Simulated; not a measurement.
Input (X2C-CCSD(T)/cc-pVTZ-DK):

Input:
```yaml
crystal:
  periodic: [false, false, false]
  atoms:
    - {symbol: C, position_ang: [-1.98162240, 0.05350218, -0.04955741]}
    - {symbol: C, position_ang: [-0.64661262, -0.10769500, -0.02088105]}
    - {symbol: C, position_ang: [0.61059884, 0.08118784, 0.01894619]}
    - {symbol: O, position_ang: [1.82236837, 0.09828229, 0.05112541]}
    - {symbol: H, position_ang: [-2.47312991, -0.94822843, -0.10004966]}
basis:
  gaussian:
    orbitals: cc-pVTZ-DK
total_charge: -1
magnetization: {spin_polarized: false}
correlation: {method: ccsd_t, electrons: outside_noble_gas}
```

End of the output:

```
integrals: 0.25 GiB planned
798 factors; integrals over basis functions are off by at most 1.0e-3 eV
mean field: 0.32 GiB planned
mean field evaluation 1: about -5142.2130 eV, gradient 3.0e1 eV
mean field evaluation 2: about -5142.2171 eV, gradient 3.0e1 eV
mean field evaluation 4: about -5144.9423 eV, gradient 4.1e0 eV
mean field evaluation 8: about -5145.0426 eV, gradient 7.2e-1 eV
mean field evaluation 16: about -5143.8145 eV, gradient 2.2e1 eV
mean field evaluation 32: about -5141.7109 eV, gradient 5.4e-1 eV
mean field evaluation 64: about -5141.7112 eV, gradient 1.3e-2 eV
mean field -5145.04576378 eV, -189.0769443818 hartree, gradient 8.5e-6 eV, S^2 0.000000; 2 other end points of the search recorded, 0 dependent functions left out; unrestricted orbitals would lower it
determinant -5145.04576378 eV, -189.0769443818 hartree, with singles and doubles -5164.06514092 eV, -189.7758935997 hartree
determinant -5141.71122927 eV, -188.9544024985 hartree, with singles and doubles -5161.29219738 eV, -189.6739898044 hartree
4 core orbitals not correlated
reference -5145.04576378 eV, -189.0769443818 hartree; 10, 10 occupied and 120, 120 virtual orbitals, 798 factors
second order -18.70642472 eV of doubles, -0.00000000 eV of singles
coupled cluster: 0.55 GiB planned
cycle   1  -18.83286384 eV  change    -1.5e0 eV  update   2.4e-2
cycle   2  -18.89254695 eV  change   -6.0e-2 eV  update   5.2e-3
cycle   3  -18.88419838 eV  change    8.3e-3 eV  update   2.5e-3
cycle   4  -18.88547319 eV  change   -1.3e-3 eV  update   1.1e-3
cycle   5  -18.88583975 eV  change   -3.7e-4 eV  update   6.1e-4
cycle   6  -18.88603747 eV  change   -2.0e-4 eV  update   2.5e-4
cycle   7  -18.88616697 eV  change   -1.3e-4 eV  update   1.2e-4
cycle   8  -18.88627515 eV  change   -1.1e-4 eV  update   4.9e-5
cycle   9  -18.88626852 eV  change    6.6e-6 eV  update   2.4e-5
coupled cluster: 0.55 GiB planned
perturbative correction -1.07437953 eV, -0.0394827195 hartree
Total energy: -5165.00641183 eV, -189.8104846677 hartree
Relativity: scalar
```

It need not be the lowest isomer of its formula. Whether it binds its extra electron was not tested at this geometry.
